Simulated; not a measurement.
Frontier orbitals of `[CH3][Ga]([F])[SH]`.

Cartesian coordinates in Å:
```
C 1.128 -0.043 0.469
Ga -0.671 -0.485 -0.129
F -1.250 -2.128 0.119
S -2.203 0.737 -1.108
H 1.209 -0.234 1.541
H 1.371 1.001 0.271
H 1.846 -0.683 -0.045
H -1.430 1.836 -1.118
```

Charge 0, multiplicity 1. Correlated methods include outer-core shells of Ga, which these sets cover unevenly. Scalar relativity is left out up to krypton. All single points use the PBE0-D4/def2-TZVP geometry. It is one conformer, not always the lowest. Basis def2-TZVPP.

```csv
functional,HOMO (eV),LUMO (eV),gap (eV)
LDA (SPW92),-6.79,-1.77,5.02
PBE,-6.64,-1.49,5.15
PBE0,-7.87,-0.71,7.16
r2SCAN0,-8.07,-0.56,7.51
ωB97M-V,-10.07,0.99,11.06
HF,-10.66,2.13,12.79
```

Against PBE, PBE0 changes HOMO and LUMO by −1.23 and +0.78 eV, ωB97M-V by −3.43 and +2.49 eV. A gap of 5.14 eV thus becomes 11.06 eV for the same molecule, so an orbital gap means little without its functional. A positive LUMO is unbound and depends on the basis.

Wall times of runs on this molecule (8 atoms): PBE0-D4/def2-TZVPP single point, 2.4 s; PBE0-D4/def2-TZVP vibrational analysis, 93 s. They ran on 4 threads of Arm Neoverse V1 (where recorded). Some hosts were shared, so the times are rough. The program was a development build.
